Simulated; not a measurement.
## cubic cages (RGeO1.5)8: computed trends

11 gas-phase species were relaxed and their properties computed with PBE0-D3(BJ)/def2-SVP // PBE-D3(BJ)/def2-SVP. The level after // gave the geometry.

Orbital energies are measured against the vacuum level.

A: (HGeO1.5)8 cube (28 atoms, charge 0, multiplicity 1)
B: (FGeO1.5)8 cube (28 atoms, charge 0, multiplicity 1)
C: (ClGeO1.5)8 cube (28 atoms, charge 0, multiplicity 1)
D: (OHGeO1.5)8 cube (36 atoms, charge 0, multiplicity 1)
E: (CH3GeO1.5)8 cube (52 atoms, charge 0, multiplicity 1)
F: (C2H5GeO1.5)8 cube (76 atoms, charge 0, multiplicity 1)
G: (CH2=CHGeO1.5)8 cube (60 atoms, charge 0, multiplicity 1)
H: (CF3GeO1.5)8 cube (52 atoms, charge 0, multiplicity 1)
I: (OCH3GeO1.5)8 cube (60 atoms, charge 0, multiplicity 1)
J: (SiH3GeO1.5)8 cube (52 atoms, charge 0, multiplicity 1)
K: (NH2GeO1.5)8 cube (44 atoms, charge 0, multiplicity 1)

| species | HOMO (eV) | LUMO (eV) | HOMO–LUMO gap (eV) | dipole moment (D) |
|---|---|---|---|---|
| A | -8.73 | -0.88 | 7.84 | 0.00 |
| B | -10.71 | -3.72 | 7.00 | 0.00 |
| C | -9.74 | -3.10 | 6.64 | 0.00 |
| D | -9.31 | -2.08 | 7.23 | – |
| E | -8.10 | -0.22 | 7.88 | 0.00 |
| F | -8.02 | -0.39 | 7.63 | – |
| G | -7.94 | -0.57 | 7.37 | 0.82 |
| H | -9.95 | -2.32 | 7.63 | 0.00 |
| I | -8.38 | -1.95 | 6.44 | – |
| J | -8.04 | -0.68 | 7.36 | 0.00 |
| K | -7.61 | -0.92 | 6.70 | – |

The HOMO runs from -10.71 eV (B) to -7.61 eV (K), a spread of 3.10 eV. The LUMO runs from -3.72 eV (B) to -0.22 eV (E), a spread of 3.50 eV. The HOMO–LUMO gap runs from 6.44 eV (I) to 7.88 eV (E), a spread of 1.44 eV. The dipole moment runs from 0.00 D (A) to 0.82 D (G), a spread of 0.82 D. The vertical ionisation energy (Delta-SCF) plus ε(HOMO) averages 1.21 eV, a measure of how far orbital energies of this functional are from removal energies.

PBE-D3(BJ)/def2-SVP minus the first level at the same geometries, species by species (eV):

| species | HOMO–LUMO gap | vertical ionisation energy (Delta-SCF) |
|---|---|---|
| A | -2.66 | -1.19 |
| B | -2.78 | -1.41 |
| C | -2.51 | – |
| D | -2.72 | -1.40 |
| E | -2.60 | -1.16 |
| F | -2.61 | – |
| G | -2.40 | – |
| H | -2.55 | – |
| I | -2.57 | – |
| J | -2.37 | -0.85 |
| K | -2.48 | -1.18 |

The mean shift of the HOMO–LUMO gap is -2.57 eV. The mean shift of the vertical ionisation energy (Delta-SCF) is -1.20 eV. Orbital gaps move far more with the share of exact exchange than differences of total energies do.

Limits: lone species in the gas phase, one start for each with no search for lower structures at the DFT level, an assumed multiplicity for some, no frequency check at the DFT level, no zero-point, thermal or spin–orbit terms unless named.

Codes: unnamed code.
